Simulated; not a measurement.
Ideal-gas functions of Cl₂H₃Si₂, SMILES `Cl[SiH][SiH2]Cl` radical at 400 K and 1 bar, from a frequency run at PBE0-D4/def2-TZVP.

Molar mass 130.1 g/mol, point group C1 (symmetry number 1), electronic degeneracy 2, moments of inertia 51.498, 547.007, 590.092 u Å². Harmonic wavenumbers (cm⁻¹, unscaled): 37, 72, 153, 383, 431, 543, 553, 567, 667, 721, 809, 935, 2197, 2219, 2244.

Use S(trans) = R[1.5 ln M + 2.5 ln T − 1.1517]; rotational temperatures θ = 24.2544 K / I; S(rot) = R[ln(√π/σ · √(T³/θAθBθC)) + 1.5]; for each mode x = 1.438777 ν̃/T, S = R[x/(eˣ − 1) − ln(1 − e⁻ˣ)] and H = RT x/(eˣ − 1); 1 cm⁻¹ = 0.0119627 kJ/mol; R = 8.31446 J/(mol·K).

**Question.** By hand: the entropy, in J/(mol·K).

**Answer.** Translation 175.7. Rotation: θ = 0.471, 0.0443, 0.0411 K, giving 121.3. Vibration, mode by mode: 25.09, 19.57, 13.38, 6.28, 5.45, 3.96, 3.84, 3.69, 2.78, 2.39, 1.86, 1.30, 0.03, 0.03, 0.02, in all 89.7. Electronic 5.8. Sum 392.5 J/(mol·K).

**Question.** By hand: H − E and G − E in kJ/mol, counted from the electronic energy.

**Answer.** Zero-point energy ½ × 12531 × 0.0119627 = 75.0; thermal vibration 17.1; translation, rotation and pV give 4 RT = 13.3. H − E = 105.4 kJ/mol, and G − E = 105.4 − 400 × 392.5/1000 = -51.6 kJ/mol.

Vibration gives 23 % of the entropy, 44.7 J/(mol·K) of it from the modes under 150 cm⁻¹: soft modes count most, and the harmonic formula is weakest for them. The sum counts one conformer and one mirror image; others add a mixing term.

Wall-clock times of runs on this molecule (7 atoms): PBE0-D4/def2-TZVP relaxation, 17 s; PBE0-D4/def2-TZVP vibrational analysis, 53 s. They ran on 4 threads (processor not recorded). The program was a development build.
